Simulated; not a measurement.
Numerical settings for the astatine ion At3+, [Hg] 6p2. All-electron calculation, Dirac Kohn-Sham, LDA (Slater exchange, Perdew-Wang correlation), spin-unpolarised, spherical densities, point nucleus; open shells are shared between the two j in proportion to 2j + 1. Program: a radial shooting solver on a logarithmic mesh with Libxc functionals. The defaults (mesh step 0.008 in ln r, mesh end at 40 bohr or more with all orbitals vanishing there, Anderson mixing 0.5 over 9 steps, residual threshold near 1e-9 with the energy settled to 1e-9 hartree or 1e-11 of itself, here a cap of 58 iterations) give E = -22913.441 hartree and 6p3/2 at -31.512 eV in 14 iterations. Run on one thread of a shared host, so times are rough (Arm Neoverse V1): 0.2 s of CPU time, 0.2 s wall, 14 iterations on 2546 mesh points. Changes against that run (0 stands for a change within the tolerance of the run):

setting,iterations,converged,E (mhartree),e(6p3/2) (meV),CPU (s)
mesh step in ln r 0.02,14,yes,+0.00149,0,0.09
mesh step in ln r 0.03,14,yes,+0.0172,0,0.07
mesh step in ln r 0.08,2,no,diverged,-,0.06
mesh end (bohr) 20,14,yes,0,0,0.2
mesh end (bohr) 1,14,level above zero,+3.15e+05,+1.22e+06,0.16
residual threshold 0.001,9,yes,0,+1.89,0.16
residual threshold 0.01,9,yes,0,+1.89,0.16
mixing 0.05,21,yes,0,0,0.28
"linear mixing, mixing 0.05",58,no,+1.74,-495,0.74
"linear mixing, mixing 0.2",58,no,0,-0.00749,0.61
mixing history 20,21,yes,0,0,0.26
iteration cap 3,3,no,+93.5,-1.18e+03,0.06

Settled on a wrong energy, with an occupied level pushed above zero by the early mesh end: mesh end (bohr) 1 (+315 hartree). Apart from these: no run marked as converged misses the energy by more than 1 mhartree. A mesh that ends early acts as a hard wall.
